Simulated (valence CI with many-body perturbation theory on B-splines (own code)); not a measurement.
# Rg LXXXI: electric-dipole lines

Computed by relativistic CI+MBPT: three valence electrons over a frozen Dirac-Fock core [Ar] 3d10, a basis of 11 s, 11 p, 9 d, 7 f, 5 g, 2 h, 1 i functions for each j, with the one-electron correlation potential Σ1 (screened to all orders), the two-electron term Σ2, the three-electron term Σ3, Breit, model QED; selected single and double excitations, second order for the rest (own B-spline code, finite nucleus).

The last digits are not significant, and no measured levels were compared; by estimate large intervals hold to a few tenths of a per cent, small ones and those within an open d or f shell to about a per cent. The start configuration was taken from a lighter ion of the sequence.

Lines 151 to 200 of 268 in falling wavelength, among levels below 2721.0 eV, chosen from the strongest by gf and those to the six lowest levels. Wavelengths and rates use the calculated energies. Electric multipoles are in the length gauge, E1 and E2 with the static RPA response of the core. Weak lines are less certain than strong ones. Lines between different terms over intervals too small for the method are left out, as are lines whose strength nearly cancels. The highest levels of a list are the least certain.

Levels are named by their leading jj configuration (3d3/2^4 stands for four electrons in 3d with j = 3/2), which in mixed levels can hold well under half, so a name can repeat and another be missing. Letters in brackets count levels of one name in rising energy.

| λ vac (Å) | Upper | Lower | A (s⁻¹) | log gf | Branch % |
| --- | --- | --- | --- | --- | --- |
| 11.03 | (4p1/2 4p3/2 4d3/2) J=5/2 [b] | (4s 4p1/2 4d3/2) J=3/2 [b] | 2.20e+13 | 0.38 | 42.9 |
| 11.03 | (4p1/2 4p3/2 4d5/2) J=5/2 [b] | (4s 4p1/2 4d5/2) J=3/2 | 7.50e+12 | -0.09 | 32.4 |
| 11.02 | (4s 4p3/2 4d3/2) J=3/2 [b] | (4s^2 4d3/2) J=3/2 | 2.14e+13 | 0.19 | 36.0 |
| 11.01 | (4p1/2 4p3/2^2) J=1/2 | (4s 4p1/2 4p3/2) J=1/2 | 7.96e+12 | -0.54 | 22.9 |
| 10.99 | (4p1/2 4p3/2 4d5/2) J=7/2 [b] | (4s 4p1/2 4d5/2) J=5/2 [b] | 6.03e+12 | -0.06 | 33.9 |
| 10.99 | (4p1/2 4p3/2 4d3/2) J=3/2 [b] | (4s 4p1/2 4d3/2) J=1/2 | 7.55e+12 | -0.26 | 13.8 |
| 10.99 | (4p1/2 4p3/2 4d3/2) J=7/2 | (4s 4p1/2 4d3/2) J=5/2 | 2.26e+13 | 0.51 | 98.5 |
| 10.98 | (4p1/2 4p3/2^2) J=1/2 | (4s 4p1/2 4p3/2) J=3/2 [b] | 2.51e+13 | -0.04 | 72.1 |
| 10.97 | (4p1/2^2 4p3/2) J=3/2 | (4s 4p1/2^2) J=1/2 | 1.25e+13 | -0.05 | 97.6 |
| 10.96 | (4p1/2 4p3/2 4d3/2) J=1/2 [b] | (4s 4p1/2 4d3/2) J=1/2 | 1.30e+13 | -0.33 | 27.3 |
| 10.96 | (4s 4p1/2 4p3/2) J=3/2 [b] | (4s^2 4p1/2) J=1/2 | 1.85e+13 | 0.13 | 99.6 |
| 10.96 | (4s 4p3/2 4d3/2) J=5/2 [b] | (4s^2 4d3/2) J=3/2 | 4.37e+13 | 0.67 | 65.2 |
| 10.95 | (4p1/2 4p3/2^2) J=3/2 | (4s 4p1/2 4p3/2) J=5/2 | 2.87e+12 | -0.69 | 6.7 |
| 10.95 | (4p1/2 4p3/2 4d3/2) J=5/2 [a] | (4s 4p1/2 4d3/2) J=3/2 [a] | 8.96e+12 | -0.01 | 52.4 |
| 10.95 | (4p1/2 4p3/2 4d5/2) J=3/2 | (4s 4p1/2 4d5/2) J=5/2 [a] | 6.01e+12 | -0.36 | 29.1 |
| 10.94 | (4s 4p3/2^2) J=1/2 | (4s^2 4p3/2) J=3/2 | 2.30e+13 | -0.08 | 99.8 |
| 10.93 | (4p1/2 4p3/2^2) J=5/2 | (4s 4p1/2 4p3/2) J=5/2 | 1.33e+13 | 0.15 | 45.3 |
| 10.93 | (4s 4p1/2 4p3/2) J=1/2 | (4s^2 4p1/2) J=1/2 | 3.19e+13 | 0.06 | 99.7 |
| 10.93 | (4s 4p3/2 4d3/2) J=1/2 [b] | (4s^2 4d3/2) J=3/2 | 3.51e+13 | 0.10 | 51.4 |
| 10.93 | (4p1/2 4p3/2 4d5/2) J=5/2 [a] | (4s 4p1/2 4d5/2) J=5/2 [a] | 1.61e+12 | -0.76 | 8.3 |
| 10.91 | (4s 4p3/2 4d5/2) J=3/2 [b] | (4s^2 4d5/2) J=5/2 | 2.82e+13 | 0.30 | 92.2 |
| 10.91 | (4p1/2 4p3/2 4d3/2) J=3/2 [a] | (4s 4p1/2 4d3/2) J=3/2 [a] | 1.53e+13 | 0.04 | 65.4 |
| 10.91 | (4p1/2 4p3/2 4d5/2) J=5/2 [b] | (4s 4p1/2 4d5/2) J=7/2 | 7.74e+11 | -1.08 | 3.3 |
| 10.90 | (4p1/2 4p3/2 4d3/2) J=1/2 [a] | (4s 4p1/2 4d3/2) J=3/2 [a] | 2.29e+13 | -0.09 | 96.8 |
| 10.90 | (4p1/2 4p3/2 4d5/2) J=7/2 [b] | (4s 4p1/2 4d5/2) J=7/2 | 7.94e+12 | 0.05 | 44.6 |
| 10.89 | (4s 4p3/2^2) J=3/2 | (4s^2 4p3/2) J=3/2 | 4.73e+13 | 0.53 | 99.9 |
| 10.86 | (4s 4p3/2 4d5/2) J=5/2 [b] | (4s^2 4d5/2) J=5/2 | 2.64e+13 | 0.45 | 86.4 |
| 10.80 | (4p1/2 4p3/2^2) J=3/2 | (4s 4p1/2 4p3/2) J=3/2 [a] | 2.10e+13 | 0.17 | 49.1 |
| 10.78 | (4p1/2 4p3/2 4d5/2) J=5/2 [b] | (4s 4p1/2 4d5/2) J=5/2 [a] | 1.09e+13 | 0.06 | 47.2 |
| 10.78 | (4p1/2 4p3/2^2) J=5/2 | (4s 4p1/2 4p3/2) J=3/2 [a] | 9.85e+10 | -1.99 | 0.3 |
| 10.76 | (4p1/2 4p3/2 4d3/2) J=5/2 [b] | (4s 4p1/2 4d3/2) J=5/2 | 1.47e+12 | -0.82 | 2.9 |
| 10.64 | (4p1/2 4p3/2^2) J=1/2 | (4s 4p1/2 4p3/2) J=3/2 [a] | 1.60e+12 | -1.26 | 4.6 |
| 10.61 | (4p1/2 4p3/2 4d3/2) J=5/2 [b] | (4s 4p1/2 4d3/2) J=3/2 [a] | 2.54e+12 | -0.59 | 5.0 |
| 10.54 | (4s 4p1/2 4d3/2) J=3/2 [a] | (4s 4p1/2^2) J=1/2 | 1.23e+12 | -1.09 | 92.3 |
| 10.48 | (4p1/2 4p3/2 4d3/2) J=3/2 [a] | (4p1/2^2 4p3/2) J=3/2 | 2.36e+12 | -0.81 | 10.1 |
| 10.48 | (4s 4p3/2 4d3/2) J=3/2 [a] | (4s 4p1/2 4p3/2) J=3/2 [b] | 9.33e+10 | -2.21 | 0.3 |
| 10.47 | (4s 4p3/2 4d3/2) J=1/2 [a] | (4s 4p1/2 4p3/2) J=3/2 [b] | 1.48e+12 | -1.31 | 5.5 |
| 10.47 | (4s 4p3/2 4d3/2) J=5/2 [a] | (4s 4p1/2 4p3/2) J=3/2 [b] | 1.12e+12 | -0.96 | 3.1 |
| 10.44 | (4s 4d3/2^2) J=3/2 | (4s 4p1/2 4d3/2) J=3/2 [b] | 1.52e+12 | -1.00 | 2.5 |
| 10.39 | (4s 4d3/2^2) J=3/2 | (4s 4p1/2 4d3/2) J=1/2 | 2.69e+13 | 0.24 | 45.0 |
| 10.33 | (4s 4d3/2^2) J=5/2 | (4s 4p1/2 4d3/2) J=3/2 [b] | 3.82e+13 | 0.56 | 55.5 |
| 10.31 | (4s 4p3/2 4d3/2) J=3/2 [a] | (4s 4p1/2 4p3/2) J=5/2 | 4.74e+12 | -0.52 | 15.5 |
| 10.30 | (4s 4p3/2 4d3/2) J=5/2 [a] | (4s 4p1/2 4p3/2) J=5/2 | 2.16e+13 | 0.31 | 60.0 |
| 10.25 | (4s 4p3/2 4d3/2) J=3/2 [b] | (4s 4p1/2 4p3/2) J=1/2 | 1.77e+13 | 0.05 | 29.7 |
| 10.24 | (4s 4p3/2 4d3/2) J=7/2 | (4s 4p1/2 4p3/2) J=5/2 | 2.71e+13 | 0.53 | 99.3 |
| 10.23 | (4s 4d3/2^2) J=1/2 | (4s 4p1/2 4d3/2) J=3/2 [b] | 3.94e+13 | 0.09 | 60.6 |
| 10.22 | (4s 4p3/2 4d3/2) J=3/2 [b] | (4s 4p1/2 4p3/2) J=3/2 [b] | 1.98e+13 | 0.09 | 33.3 |
| 10.22 | (4p1/2 4p3/2 4d3/2) J=3/2 [b] | (4p1/2^2 4p3/2) J=3/2 | 4.13e+13 | 0.41 | 75.3 |
| 10.21 | (4p1/2 4p3/2 4d3/2) J=5/2 [b] | (4p1/2^2 4p3/2) J=3/2 | 2.48e+13 | 0.37 | 48.3 |
| 10.20 | (4s 4p1/2 4d3/2) J=1/2 | (4s 4p1/2^2) J=1/2 | 3.70e+13 | 0.06 | 99.6 |

How does gf follow from A for the line at 10.89 Å?

gf = 1.4992 × (2J+1)_upper × A / σ², with σ = 9183579 cm⁻¹ and 2J+1 = 4: gf = 3.36.

Timing: the run behind this took 2 min on one thread of Arm Neoverse V1. The host was shared, so the time is rough.
